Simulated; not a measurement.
The gradient vanishes at this geometry of K(OH) (point group C∞v).

```xyz
3

K     -1.2046    -0.8921    -1.0106
O      0.2827     0.2093     0.2372
H      0.9219     0.6828     0.7734
```
Charge 0, spin multiplicity 1.

### Question
Is this stationary point a minimum or a saddle point for frozen-core MP2/def2-TZVP, restricted? Give the evidence from the Hessian.

### Answer
Minimum. Harmonic wavenumbers (cm⁻¹): 389, 389, 454, 3897. Frozen core orbitals: 6, fewer than the noble-gas cores hold.
